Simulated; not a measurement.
Molecule: C4H10N (charge 0, doublet). It need not be the lowest isomer of its formula. 
Structure (B3LYP-D3(BJ)/def2-TZVP minimum search):
```xyz
15

C      2.3759    -0.7073    -0.1009
C      1.2525     0.3134    -0.0015
N     -0.0423    -0.3065    -0.0222
C     -1.1214     0.6360     0.0704
C     -2.4801    -0.0473     0.0462
H      2.3276    -1.4102     0.7318
H      2.2924    -1.2778    -1.0268
H      3.3510    -0.2168    -0.0835
H      1.3233     1.0430    -0.8256
H      1.3583     0.9116     0.9189
H     -1.0089     1.2334     0.9906
H     -1.0439     1.3647    -0.7539
H     -2.5716    -0.7443     0.8802
H     -2.6069    -0.6119    -0.8784
H     -3.2863     0.6854     0.1175
```
Charge 0, spin multiplicity 2.

Basis-set convergence of Hartree-Fock and CCSD(T) correlation energies (hartree) with the program. Cores are frozen in the correlated levels unless marked. UHF or UKS for open shells. Spin-orbit coupling is left out. No relativistic terms.

```tsv
basis	functions	E(HF)	E(corr, CCSD(T))
cc-pVDZ	120	-211.71932	-0.80680
cc-pVTZ	290	-211.77921	-0.97258
cc-pVQZ	575	-211.79341	-1.02211
```

Extrapolating the two largest sets (X = 3 and 4) as X^-3: E(corr) = (64·(-1.02211) - 27·(-0.97258))/37 = -1.0583 Eh, an estimate of the basis-set limit. The largest set recovers 96.6 % of it, the smallest 76.2 %.
